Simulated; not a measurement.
C$_{3}$H$_{9}$O$_{2}$Si, charge -1, singlet, at a GFN2-xTB geometry (a state made from the parent by changing its charge) (a gas-phase anion, which may not be bound at this level); SC-NEVPT2/STO-3G, CASSCF(6,6) run with an electronic-structure code.

The program was given this input:
Input:
```yaml
crystal:
  periodic: [false, false, false]
  atoms:
    - {symbol: C, position_ang: [2.46674760, 0.31873868, 0.59078865]}
    - {symbol: C, position_ang: [1.60147830, 0.33534702, -0.67020934]}
    - {symbol: O, position_ang: [0.33807721, 0.81035588, -0.43568798]}
    - {symbol: Si, position_ang: [-0.75869837, -0.26073579, 0.29460929]}
    - {symbol: C, position_ang: [-2.40943932, 0.59993984, -0.11717108]}
    - {symbol: O, position_ang: [-0.59923613, -1.73797209, -0.10421824]}
    - {symbol: H, position_ang: [2.01193670, -0.36220782, 1.30322589]}
    - {symbol: H, position_ang: [3.47945182, -0.01196564, 0.36119487]}
    - {symbol: H, position_ang: [2.50263823, 1.31371465, 1.03106954]}
    - {symbol: H, position_ang: [1.55412934, -0.69049567, -1.06463269]}
    - {symbol: H, position_ang: [2.07854770, 0.97850098, -1.43220629]}
    - {symbol: H, position_ang: [-0.58170911, 0.04853058, 1.75666313]}
    - {symbol: H, position_ang: [-3.19492001, 0.11622590, 0.45999532]}
    - {symbol: H, position_ang: [-2.66903188, 0.49613312, -1.16747081]}
    - {symbol: H, position_ang: [-2.42271396, 1.65864162, 0.12643160]}
basis:
  gaussian:
    orbitals: STO-3G
total_charge: -1
magnetization: {spin_polarized: false}
correlation: {method: sc_nevpt2, electrons: all, active_space: {window: {electrons: 6, orbitals: 6}}}
```

The log (banner, timings and long lists left out):

```
Functional definition: HF
584 factors; integrals over basis functions are off by at most 4.3e-5 eV
mean field evaluation 1: about -14976.5489 eV, gradient 3.6e1 eV
mean field evaluation 2: about -14976.8214 eV, gradient 3.6e1 eV
mean field evaluation 4: about -14982.0436 eV, gradient 3.5e0 eV
mean field evaluation 8: about -14982.1026 eV, gradient 6.2e-2 eV
mean field -14982.10258376 eV, -550.5821147192 hartree, gradient 9.6e-7 eV, S^2 0.000000; 0 other end points of the search recorded, 0 dependent functions left out
reference -14982.10258376 eV, -550.5821147192 hartree; 29, 29 occupied and 14, 14 virtual orbitals, 584 factors
state -14983.73970234 eV, -550.6422777176 hartree
state -14983.73970234 eV, -550.6422777176 hartree; corrected -14989.57820451 eV, -550.8568387146 hartree
Total energy: -14989.57820451 eV, -550.8568387146 hartree
```
